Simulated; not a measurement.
```yaml
crystal:
  periodic: [false, false, false]
  atoms:
    - {symbol: Be, position_ang: [1.197274, -0.754955, -1.377046]}
    - {symbol: Se, position_ang: [-0.357636, -2.274210, -1.355553]}
    - {symbol: Be, position_ang: [-1.682315, -1.019399, -0.173612]}
    - {symbol: Se, position_ang: [-2.439708, 1.003268, -0.420914]}
    - {symbol: Be, position_ang: [-0.436215, 1.817385, -0.644407]}
    - {symbol: Se, position_ang: [1.231478, 1.340431, -1.955136]}
    - {symbol: Be, position_ang: [1.682307, 1.019393, 0.173632]}
    - {symbol: Se, position_ang: [2.439702, -1.003280, 0.420923]}
    - {symbol: Be, position_ang: [0.436212, -1.817397, 0.644390]}
    - {symbol: Se, position_ang: [-1.231462, -1.340426, 1.955146]}
    - {symbol: Be, position_ang: [-1.197269, 0.754966, 1.377046]}
    - {symbol: Se, position_ang: [0.357631, 2.274224, 1.355542]}
basis:
  gaussian: {orbitals: def2-TZVP}
total_charge: 1
magnetization: {spin_polarized: true, initial_magnetization: 1}
hamiltonian: {xc: pbe0, dispersion: d4}
scf: {omitted_lower_state_checks: [starts]}
output: {orbitals: {seedname: orbitals}}
```

```sh
$ dft run in.yaml --threads 4 --pin off --events-out ev --progress --plain --max-ram 6963MiB
```

Q: Does this run fit into the memory that it is given?

A: No. It has 402 basis functions, and the program plans for 8 GiB where 7 GiB are given.

The PBE0-D4/def2-TZVP single point behind this (12 atoms in its input) lasted 2.9 s of wall time on 4 threads of AMD EPYC 9R45. The host was shared, so the time is rough. The program was a development build.
